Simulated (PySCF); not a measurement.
FGa, charge +1, doublet, geometry from GFN2-xTB (such geometries of metal compounds can be far from the true shape) (a state made from the parent by changing its charge; the spin is typed, not shown lowest).

PySCF was given this input:
```python
from pyscf import gto, scf, dft

mol = gto.Mole()
mol.atom = '''
    Ga   -0.00000000   -0.00000000   -0.41893312
    F     0.00000000    0.00000000    1.44299185
'''
mol.basis = '6-31g*'
mol.charge = 1
mol.spin = 1
mol.verbose = 4
mol.build()

mf = dft.UKS(mol)
mf.xc = 'b97m_v'
mf.kernel()
```

**Question.** What is the computed number of basis functions (B97M-V/6-31G* run with PySCF)?

**Answer.** 46

**Question.** Estimate the nuclear repulsion energy that B97M-V/6-31G* returns for this input.

**Answer.** 79.2945 Eh

**Question.** What total energy does B97M-V/6-31G* give?

**Answer.** -2023.6684 Eh

**Question.** Give the HOMO energy at the level B97M-V/6-31G*.

**Answer.** -15.65 eV

These values belong to the state on which the SCF converged, which isn't shown to be the lowest.
